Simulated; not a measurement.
Stepwise reaction of `CB(O)[SiH2]O` with hydrogen, as a gas-phase model of exchange steps in deposition or etching. ΔE in kJ/mol; ΔG adds harmonic PBE0-D4 terms to CCSD(T)/CBS, at 1 bar.

Program: an electronic-structure code. Geometries: PBE0-D4/def2-TZVP. ΔE: electronic, gas phase. CCSD(T)/CBS adds triple-zeta CCSD(T) − MP2 to the extrapolated MP2 energy (def2 sets, frozen cores). This one scheme is used for every species. DFT in def2-TZVPP. B3LYP here is the variant with VWN-RPA as its local correlation; programs differ in this. One conformer a species, not always the lowest.

| step | reaction | PBE-D4 | B3LYP-D4 | ωB97M-V | CCSD(T)/CBS | ΔG(400 K) |
| --- | --- | --- | --- | --- | --- | --- |
| 2 | `CB[SiH2]O` + H₂ → `CB[SiH3]` + H₂O | 53.9 | 60.7 | 60.2 | 57.6 | 55.8 |

(1) Give the row of step 1, `CB(O)[SiH2]O` + H₂ → `CB[SiH2]O` + H₂O. (Best estimate.)

(2) By hand: ΔE of the 2 steps together at CCSD(T)/CBS.

Answers

(1) The calculation gave: 
| step | reaction | PBE-D4 | B3LYP-D4 | ωB97M-V | CCSD(T)/CBS | ΔG(400 K) |
| --- | --- | --- | --- | --- | --- | --- |
| 1 | `CB(O)[SiH2]O` + H₂ → `CB[SiH2]O` + H₂O | 139.8 | 137.8 | 138.0 | 132.0 | 123.2 |

(2) (132.0) + (57.6) = 189.6 kJ/mol, or 94.8 kJ/mol a step.

In ΔE each step is lower than the one before. All are uphill at CCSD(T)/CBS. ΔG lies between 55.8 and 123.2 kJ/mol a step. PBE-D4 differs from CCSD(T)/CBS by -3.7 to 7.8 kJ/mol a step. Only this route is followed, and other bonds may react first. Isolated molecules leave out the surface, adducts and barriers. Largest T1 diagnostic: 0.013.

Wall times of runs on species here (2 to 12 atoms): PBE-D4/def2-TZVPP single point (5 runs), 0.1 to 3 s each; B3LYP-D4/def2-TZVPP single point (5 runs), 0.1 to 4.9 s each; PBE0-D4/def2-TZVP relaxation (5 runs), 0.15 to 37 s each; PBE0-D4/def2-TZVP vibrational analysis (5 runs), 0.15 s to 2.8 min each. They ran on 2 to 4 threads of Arm Neoverse V1 or Arm Neoverse V2 (where recorded). Some hosts were shared with other jobs. The program was a development build.
